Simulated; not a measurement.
`N[SiH2]C(F)S` + `CN([SiH3])[SiH3]` → `C[SiH2]C(F)S` + `NN([SiH3])[SiH3]`  (redistribution)

Calculated with an electronic-structure code (gas phase, PBE0-D4/def2-TZVP geometries, no zero-point term in ΔE). CBS: MP2 limit from def2 TZ/QZ plus the TZ coupled-cluster correction, frozen cores. Functionals use def2-TZVPP. One conformer a species, not always the lowest.

`N[SiH2]C(F)S`:

Cartesian coordinates in Å:
```
N -1.215 0.956 -0.468
Si -0.444 0.088 0.792
C 1.224 -0.614 0.206
F 2.175 0.408 0.176
S 1.066 -1.428 -1.375
H -1.028 1.930 -0.637
H -2.117 0.680 -0.815
H -1.309 -1.059 1.166
H -0.155 0.954 1.965
H 1.596 -1.380 0.894
H 0.206 -0.535 -1.904
```

`CN([SiH3])[SiH3]`:

Cartesian coordinates in Å:
```
C 1.337 0.687 -0.075
N 0.052 0.006 0.068
Si 0.009 -1.670 -0.338
Si -1.318 0.994 0.420
H 1.404 1.539 0.609
H 2.163 0.014 0.173
H 1.501 1.060 -1.093
H -1.338 -2.200 -0.016
H 1.054 -2.395 0.438
H 0.296 -1.911 -1.782
H -1.042 1.811 1.636
H -2.491 0.114 0.642
H -1.627 1.950 -0.682
```

`C[SiH2]C(F)S`:

```xyz
12

C     0.050    0.329   -1.575
Si   -0.752   -0.567   -0.149
C    -0.054    0.044    1.514
F    -0.448    1.365    1.721
S     1.719   -0.151    1.669
H    -0.010    1.410   -1.430
H     1.098    0.050   -1.698
H    -0.468    0.085   -2.506
H    -2.217   -0.308   -0.133
H    -0.517   -2.033   -0.212
H    -0.460   -0.549    2.340
H     2.057    0.324    0.459
```

`NN([SiH3])[SiH3]`:

Z-matrix (Å, degrees):
```
Si
N 1 1.727
H 1 1.483 2 108.9
H 1 1.491 2 110.2 3 -121.1
H 1 1.491 2 110.2 3 121.1
Si 2 1.730 1 132.2 3 0.0
N 2 1.433 1 117.6 3 -180.0
H 6 1.487 2 111.2 1 -119.5
H 6 1.487 2 106.8 1 0.1
H 6 1.487 2 111.2 1 119.7
H 7 1.015 2 109.9 1 -59.6
H 7 1.015 2 109.9 1 59.6
```

| level | ΔE (kcal/mol) |
| --- | --- |
| revPBE | 31.9 |
| r2SCANh | 35.6 |

(1) What does CCSD(T)/CBS give? (Estimate.)

Largest T1 diagnostic among the species: 0.012.

Results:

(1) The program gave: +36.6 kcal/mol. The listed levels differ from it by -4.7, -1.0 kcal/mol.

At CCSD(T), def2-SVP lies −3.8 kcal/mol from the extrapolated value and def2-TZVPP −0.7 kcal/mol. From r2SCAN to r2SCAN0 (25 % exact exchange), in def2-TZVPP and without D4, ΔE moves by +1.0 kcal/mol.

CCSD(T)/CBS has its own doubt, a few kJ/mol and more with outer-core shells, so smaller differences from it don't rank the levels.

Wall times of runs on species here (11 to 13 atoms): PBE0-D4/def2-TZVPP single point (4 runs), 1.9 to 3.1 s each; CCSD(T)/def2-SVP single point (4 runs), 2.5 to 8 s each; PBE0-D4/def2-TZVP relaxation (4 runs), 15 to 34 s each; CCSD(T)/def2-TZVPP single point (4 runs), 42 s to 1.7 min each; PBE0-D4/def2-TZVP vibrational analysis (4 runs), 88 s to 3.7 min each. They ran on 4 threads of various Intel Xeon processors (where recorded). Some hosts were shared with other jobs. The program was a development build.
